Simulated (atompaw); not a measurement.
Building the PAW (atompaw) potential for uranium (U) (PBE, scalar-relativistic).

| Quantity | Value |
| --- | --- |
| Element | U (Z = 92) |
| Generator | atompaw 4.2.0.5 |
| Type | PAW |
| Functional | PBE |
| Relativity | scalar-relativistic |
| Frozen core | [Xe] 4f14 5d10 6s2 |
| Valence charge | 12 |
| Reference configuration | 5f3 6p6 6d1 7s0 7p0 (charge +2) |
| Partial waves | 7s (bound, empty); 7s channel at 0.75 Ry; 6p (bound); 7p (bound, empty); 6d (bound); 6d channel at 0.15 Ry; 5f (bound); 5f channel at 2.5 Ry |
| Local potential | bessel scheme, radius 2.15 bohr |
| Core correction | smooth core density matched at 1.80 bohr |
| Augmentation charge | sinc compensation charge, radius 2.90 bohr; PAW radius 3.00 bohr; waves and projectors: bloechl |

All-electron outer shells of the reference configuration (PBE, scalar-relativistic, ld1.x):

| shell | level (eV) | outermost node (bohr) | outermost maximum (bohr) |
| --- | --- | --- | --- |
| 5d | -112.04 | 0.43 | 0.80 |
| 6s | -60.96 | 0.78 | 1.35 |
| 6p | -36.28 | 0.89 | 1.61 |
| 5f | -16.33 | 0.44 | 1.05 |
| 7s | -14.91 | 1.73 | 3.21 |
| 6d | -14.18 | 1.07 | 2.29 |
| 7p | -10.12 | 2.15 | 4.12 |

Question: Does the generator finish with these settings?

Answer: Yes, a potential is produced.

Question: Estimate the cutoffs (Ry, on a coarse ladder) from which the occupation-weighted sum of valence levels, in a spherical-Bessel basis at the reference potential, stays within 10 and 1 mRy of its value at 400 Ry.

Answer: 25 Ry and 35 Ry.

Question: Does the potential have ghost states?

Answer: Ghost state, extra bound levels that the all-electron valence spectrum of the same l lacks: s at -36.6 eV. A true bound ghost makes a file unfit for plane-wave use.

Question: Is the overlap operator S = 1 + Σ q|β⟩⟨β| positive definite (Bessel basis up to 400 Ry)?

Answer: Yes: its lowest eigenvalue is 0.04 (s channel).

Question: Which valence shell sets the plane-wave cutoff?

Answer: 5f: its level needs 30 Ry to come within 1 mRy, against 15 Ry for 6p.

Time and hardware: the atompaw run behind this needed 8.8 s (wall time) on one thread (processor not recorded).
